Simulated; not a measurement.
Ts0.8+, configuration [Kr] 4d(up 5, down 4.2) 4f14 5s2 5p6 5d10 5f14 6s2 6p6 6d10 7s2 7p5 (fractional occupations, a model configuration).

All-electron calculation, scalar-relativistic Kohn-Sham, SCAN, spin-polarised, spherical densities, finite nucleus; open shells are filled with parallel spins first (spin-orbit coupling, left out, can overturn this in heavy ions); meta-GGA in the generalised Kohn-Sham scheme; Fermi nuclear charge, rms radius 6.13 fm (estimated from 0.836 A^(1/3) + 0.57 fm). Program: a radial shooting solver on a logarithmic mesh with Libxc functionals.

Energy parts (Ry):
| part | energy |
|---|---|
| total | -105683.4932 |
| kinetic | 146122.8228 |
| electron-nucleus | -286980.0491 |
| Hartree | 36655.3211 |
| exchange-correlation | -1481.5880 |

Orbitals (lengths in bohr, moments of r in powers of bohr):
1s up: occ. 1; eigenvalue (Ry) -15988.73; <1/r> 211.8
1s down: occ. 1; eigenvalue (Ry) -15988.72; <1/r> 211.8
2s up: occ. 1; eigenvalue (Ry) -3338.801; <1/r> 49.95
2s down: occ. 1; eigenvalue (Ry) -3338.737; <1/r> 49.95
2p up: occ. 3; eigenvalue (Ry) -2421.041; <1/r> 33.38
2p down: occ. 3; eigenvalue (Ry) -2420.967; <1/r> 33.38
3s up: occ. 1; eigenvalue (Ry) -909.6013; <1/r> 17.52
3s down: occ. 1; eigenvalue (Ry) -909.5248; <1/r> 17.52
3p up: occ. 3; eigenvalue (Ry) -665.8848; <1/r> 13.11
3p down: occ. 3; eigenvalue (Ry) -665.8082; <1/r> 13.11
3d up: occ. 5; eigenvalue (Ry) -531.6313; <1/r> 11.66
3d down: occ. 5; eigenvalue (Ry) -531.5366; <1/r> 11.66
4s up: occ. 1; eigenvalue (Ry) -269.5524; <1/r> 7.610
4s down: occ. 1; eigenvalue (Ry) -269.2766; <1/r> 7.610
4p up: occ. 3; eigenvalue (Ry) -190.6514; <1/r> 6.008
4p down: occ. 3; eigenvalue (Ry) -190.4031; <1/r> 6.006
4d up: occ. 5; eigenvalue (Ry) -139.3997; <1/r> 5.342
4d down: occ. 4.2; eigenvalue (Ry) -139.1742; <1/r> 5.340
4f up: occ. 7; eigenvalue (Ry) -93.84617; <1/r> 4.959
4f down: occ. 7; eigenvalue (Ry) -93.66669; <1/r> 4.959
5s up: occ. 1; eigenvalue (Ry) -75.00482; <1/r> 3.626
5s down: occ. 1; eigenvalue (Ry) -74.96212; <1/r> 3.624
5p up: occ. 3; eigenvalue (Ry) -48.35335; <1/r> 2.911
5p down: occ. 3; eigenvalue (Ry) -48.32367; <1/r> 2.910
5d up: occ. 5; eigenvalue (Ry) -29.14953; <1/r> 2.505
5d down: occ. 5; eigenvalue (Ry) -29.12503; <1/r> 2.505
5f up: occ. 7; eigenvalue (Ry) -11.82728; <1/r> 2.104
5f down: occ. 7; eigenvalue (Ry) -11.81290; <1/r> 2.104
6s up: occ. 1; eigenvalue (Ry) -16.22939; <1/r> 1.706
6s down: occ. 1; eigenvalue (Ry) -16.22688; <1/r> 1.705
6p up: occ. 3; eigenvalue (Ry) -8.56495; <1/r> 1.310
6p down: occ. 3; eigenvalue (Ry) -8.57319; <1/r> 1.308
6d up: occ. 5; eigenvalue (Ry) -3.11673; <1/r> 0.9881
6d down: occ. 5; eigenvalue (Ry) -3.11633; <1/r> 0.9908
7s up: occ. 1; eigenvalue (Ry) -2.47179; <1/r> 0.7058
7s down: occ. 1; eigenvalue (Ry) -2.41133; <1/r> 0.7184
7p up: occ. 3; eigenvalue (Ry) -1.00552; <1/r> 0.4843
7p down: occ. 2; eigenvalue (Ry) -0.92522; <1/r> 0.4763

The highest occupied level is 7p down at -12.588 eV. The spin density at the nucleus is -177.6 e/bohr^3 (1s -26.1, 2s -79.4, 3s 64.9, 4s -27.5, 5s 86.9, 6s 43.6, 7s -239.9). Spin moment in Bohr magnetons: 1.8. The density falls to 0.001 e/bohr^3 at r = 4.53 bohr. The electron density at the nucleus is 6.516e+07 e/bohr^3 (large components only). Summed over all electrons, <r^2> = 86.97 bohr^2, which gives a Langevin (diamagnetic) susceptibility term of -68.9 x 10^-6 cm^3/mol.

The run behind this took 0.37 s (wall time) on one thread (processor not recorded).
